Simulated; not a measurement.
Trial structure: C3H9O2Si (intended: SMILES CO[Si](C)OC), flat 2D drawing taken as the geometry.

```xyz
15

C      2.7688     0.3893     0.0000
O      1.7144    -0.8074     0.0000
Si     0.1508    -0.4926     0.0000
C     -0.9037    -1.6893     0.0000
O     -0.3584     1.0190     0.0000
C     -1.9220     1.3338     0.0000
H      3.4919     1.2099     0.0000
H      3.5867    -0.3313     0.0000
H      1.9489     1.1117     0.0000
H     -1.6242    -2.5070     0.0000
H     -0.0878    -2.4082     0.0000
H     -1.7997    -1.0762     0.0000
H     -2.9922     1.5493     0.0000
H     -1.7069     2.4019     0.0000
H     -2.2665     0.2972     0.0000
```
Charge 0, spin multiplicity 2.

Task: Describe the outcome of relaxing it with B3LYP (VWN5)/def2-TZVP, unrestricted.

Result: After 140 energy evaluations the energy has fallen by 362.8 kcal/mol and it ends as a complex of C2H6O2Si + CH3 (closest contact O5···H14 2.7 Å). Against the intended bonding: No longer counted as bonds: C1–O2 (1.59 → 3.32 Å), O5–C6 (1.59 → 3.79 Å). Newly counted as bonds: C1–O5 (3.19 → 1.44 Å). The end point (C1): very flat minimum (lowest mode 10 cm⁻¹; its symmetry is not resolved).

Final geometry:
```xyz
15

C      2.1341     0.9886     0.2184
O      2.0720    -2.0978    -1.0135
Si     0.9347    -1.3966    -0.2879
C     -0.7435    -2.0677     0.1101
O      0.9964     0.1173     0.2944
C     -2.3461     1.8437    -0.1361
H      2.4365     1.2515     1.2323
H      2.9638     0.5077    -0.3007
H      1.8412     1.8933    -0.3148
H     -0.8495    -2.1872     1.1909
H     -0.8833    -3.0353    -0.3689
H     -1.5203    -1.3755    -0.2203
H     -2.5219     2.1308    -1.1619
H     -1.3657     1.5151     0.1750
H     -3.1483     1.9123     0.5830
```

Another start of this set ends 20.8 kcal/mol lower at this level (the intended structure, SMILES CO[Si](C)OC; C1). At the end point <S²> = 0.75. The run left the plane of its flat start without a push: numerical noise or an electronic solution of lower symmetry broke it. Which piece holds the spin is not read from the run. Distances between the pieces and their soft modes are only loosely converged. Bonds are judged by distance (1.2 times the sum of covalent radii, 1.32 for bridging hydrogen, 1.5 where pieces are held stiffly; atoms across a flat four-ring of two O, N, S or halogen bridges, and doubly bridged s-block atoms, are not joined).
